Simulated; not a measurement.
Gas-phase electronic energies from the program, PBE0-D4/def2-TZVP geometries. CCSD(T)/CBS is the MP2 limit (def2-TZVPP, def2-QZVPP) plus CCSD(T) − MP2 in def2-TZVPP, frozen cores. Functionals use def2-TZVPP. B3LYP here is the variant with VWN-RPA as its local correlation; programs differ in this. def2 core potentials past Kr. For Sn outer-core shells are correlated without core-valence functions, which leaves a few kJ/mol of doubt a bond. One conformer a species, not always the lowest.

Consider the redistribution: `F[SiH](Cl)S[SiH2]Cl` + `[CH3][SnH3]` → `Cl[SiH2][SnH3]` + `CS[SiH](F)Cl`.

`F[SiH](Cl)S[SiH2]Cl`:

Z-matrix (Å, degrees):
```
Si
Cl 1 2.031
S 1 2.114 2 112.7
F 1 1.589 2 107.1 3 -121.1
H 1 1.471 2 109.1 3 120.6
Si 3 2.137 1 101.3 2 -82.9
Cl 6 2.045 3 112.3 1 66.3
H 6 1.475 3 111.1 1 -54.6
H 6 1.477 3 104.1 1 -175.9
```

`[CH3][SnH3]`:

Z-matrix (Å, degrees):
```
C
Sn 1 2.140
H 1 1.090 2 110.0
H 1 1.090 2 110.0 3 -120.0
H 1 1.090 2 110.0 3 120.0
H 2 1.709 1 110.1 3 -59.7
H 2 1.709 1 110.1 3 -179.7
H 2 1.709 1 110.1 3 60.3
```

`Cl[SiH2][SnH3]`:

Cartesian coordinates in Å:
```
Cl 2.062 -0.069 -1.758
Si 1.263 -0.155 0.143
Sn -1.279 0.143 0.008
H 1.632 -1.469 0.726
H 1.900 0.920 0.946
H -1.959 -1.088 -0.956
H -1.966 0.061 1.569
H -1.654 1.659 -0.677
```

`CS[SiH](F)Cl`:

Cartesian coordinates in Å:
```
C 1.360 0.383 0.601
S 0.844 -0.831 -0.651
Si -1.215 -0.449 -0.727
F -1.521 1.016 -1.270
Cl -2.076 -0.523 1.126
H 2.431 0.239 0.739
H 1.177 1.399 0.256
H 0.848 0.203 1.545
H -1.848 -1.436 -1.618
```

(1) Is it downhill or uphill in electronic energy at CCSD(T)/CBS, and by how much? (An estimate is asked.)

(2) What do these levels give: r2SCAN-D4, B2PLYP, PBE, r2SCAN, PBE0, B3LYP, MP2/def2-TZVPP, CCSD/def2-TZVPP, CCSD(T)/def2-TZVPP, MP2/def2-QZVPP, HF/CBS(def2), MP2/CBS(def2)? (Estimate.)

Largest T1 diagnostic among the species: 0.012.

Answers

(1) Computed: Uphill: ΔE = +76.3 kJ/mol.

(2) The calculation gave: r2SCAN-D4 73.4, B2PLYP 72.7, PBE 61.2, r2SCAN 72.3, PBE0 64.6, B3LYP 64.7, MP2/def2-TZVPP 85.6, CCSD/def2-TZVPP 75.8, CCSD(T)/def2-TZVPP 77.3, MP2/def2-QZVPP 85.0, HF/CBS(def2) 70.7, MP2/CBS(def2) 84.5 kJ/mol.

From PBE to PBE0 (25 % exact exchange), in def2-TZVPP and without D4, ΔE moves by +3.4 kJ/mol. In def2-TZVPP, CCSD(T) changes the Hartree–Fock value by +6.8 kJ/mol (the triples alone add +1.5 kJ/mol) and MP2 changes it by +15.0 kJ/mol.

Wall-clock times of runs on species here (8 to 9 atoms): PBE0-D4/def2-TZVPP single point (4 runs), 0.95 to 4.9 s each on 2 to 4 threads, plus one NVIDIA H100 GPU for one of the runs; MP2/def2-QZVPP single point (4 runs), 4.7 to 30 s each on 2 to 4 threads, plus one NVIDIA H100 GPU for one of the runs; PBE0-D4/def2-TZVP relaxation (4 runs), 4.8 to 29 s each on 2 to 4 threads, plus one NVIDIA H100 GPU for one of the runs; PBE0-D4/def2-TZVP vibrational analysis (3 runs), 30 s to 2.3 min each on 2 to 4 threads. They ran on AMD EPYC 7R13 or Arm Neoverse V1 (where recorded). Some hosts and some GPUs were shared, and the program was a development build.
